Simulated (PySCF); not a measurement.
Constitutional and geometric isomers with formula CH8Si3. Isolated molecules, 0 K electronic values unless said otherwise. One relaxed conformer stands for each flexible species; it need not be the lowest. Strings in code marks are SMILES. All members: neutral, multiplicity 1. Level: ωB97X-D3(BJ)/def2-TZVP // PBE0-D3(BJ)/def2-TZVP (PySCF), beside PBE-D3(BJ)/def2-TZVP // PBE0-D3(BJ)/def2-TZVP (PySCF) at the same geometries. Delta-SCF ions had no search for a lower state.  The removal energy is E(N − 1 electrons) − E(N electrons) at the parent's geometry.

```tsv
species	vertical ionisation energy (Delta-SCF), PBE (eV)	vertical ionisation energy (Delta-SCF), ωB97X-D3(BJ) (eV)
`C[Si](=[SiH2])[SiH3]`	7.45	withheld
`C/[SiH]=[SiH]/[SiH3]`	7.48	7.49
`[SiH2]=[SiH]C[SiH3]` (Si–Si–C–Si torsion 71°)	7.60	7.61
`C[SiH2][SiH]=[SiH2]` (C–Si–Si–Si torsion 105°)	7.67	7.68
`[SiH3]/C=[SiH]\[SiH3]`	8.54	8.61
`[SiH2]=C([SiH3])[SiH3]`	8.75	8.95
`C1[SiH2][SiH2][SiH2]1`	8.82	9.17
```

Fit y = a + b·x, y being the vertical ionisation energy (Delta-SCF) at the first level, to the 6 complete rows by least squares, with x = the PBE value in eV. Give a, b and the rms residual, and predict the withheld value.

Means of the 6 rows: x̄ = 8.1433, ȳ = 8.2517 eV. Σ(x − x̄)² = 1.9425 and Σ(x − x̄)(y − ȳ) = 2.3117, so b = 1.190 and a = ȳ − b·x̄ = -1.439 eV. The rms residual is 0.067 eV. At x = 7.45 the line gives 7.43 eV, outside the range of the fitted rows. The run for `C[Si](=[SiH2])[SiH3]` gave 7.47 eV, so the line is off by 0.04 eV, within twice the rms residual.

Codes: PySCF.
